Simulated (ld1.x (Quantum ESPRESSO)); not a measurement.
# Th: TM pseudisation with PBEsol, scalar-relativistic reference atom.

Input for ld1.x (Quantum ESPRESSO) 7.5:

```
&input
   title='Th', zed=90., rel=1, dft='PBESOL', iswitch=3,
   config='[Rn] 5f0 6d2 7s2 7p0',
   nld=4, rlderiv=2.90, eminld=-9.0, emaxld=5.0, deld=0.04
 /
 &inputp
   pseudotype=2, tm=.true., lloc=-1, rcloc=1.55,
   nlcc=.false.,
   file_pseudopw='Th.UPF', file_wfcaegen='ae.wfc', file_wfcncgen='nc.wfc', file_beta='beta', file_chi='chi'
 /
4
6S  1  0   2.00   0.00  2.65  2.65  0.0
6P  2  1   6.00   0.00  2.25  2.25  0.0
5D  3  2  10.00   0.00  1.10  1.10  0.0
5F  4  3   0.00   0.00  1.65  1.65  0.0
 &test
   configts(1)='5d10 5f0 6s2 6p6 6d2 7s2 7p0'
 /
```

Command:

```bash
ld1.x < Th.in > Th.out
```

Output (shortened: banner, matrices, multipoles, cross overlaps and the repeated all-electron block are left out):

```
[... start of the log left out ...]
      Local pseudo, rcloc= 1.569 Estimated cut-off energy=    10.09 Ry

      Wfc   6S  rcut= 2.652  Using Troullier-Martins method

      Wfc   6P  rcut= 2.226  Using Troullier-Martins method

      Wfc   5D  rcut= 1.105  Using Troullier-Martins method

      Wfc   5F  rcut= 1.649  Using Troullier-Martins method

       Warning: n=2, l=0 expected 1 nodes, found 2
       Setting wfc to zero for this iteration
       (This warning will only be printed once per wavefunction)

     ------------------- End of pseudopotential generation -------------------

     Computing logarithmic derivative in   2.91235

       Warning: n=3, l=2 expected 0 nodes, found 1
       Setting wfc to zero for this iteration
       (This warning will only be printed once per wavefunction)

       Warning: n=1, l=0 expected 0 nodes, found 1
       Setting wfc to zero for this iteration
       (This warning will only be printed once per wavefunction)

       Warning: n=2, l=1 expected 0 nodes, found 1
       Setting wfc to zero for this iteration
       (This warning will only be printed once per wavefunction)

 %%%%%%%%%%%%%%%%%%%%%%%%%%%%%%%%%%%%%%%%%%%%%%%%%%%%%%%%%%%%%%%%%%%%%%%%%%%%%%
     Error in routine run_pseudo (1):
     Errors in PS-KS equation
 %%%%%%%%%%%%%%%%%%%%%%%%%%%%%%%%%%%%%%%%%%%%%%%%%%%%%%%%%%%%%%%%%%%%%%%%%%%%%%

     stopping ...
```

The run stopped because the pseudo-atom solver did not find the valence states with the expected number of nodes, which is the usual sign of a ghost state.

The run took about 1.1 s on one core of a shared server CPU.
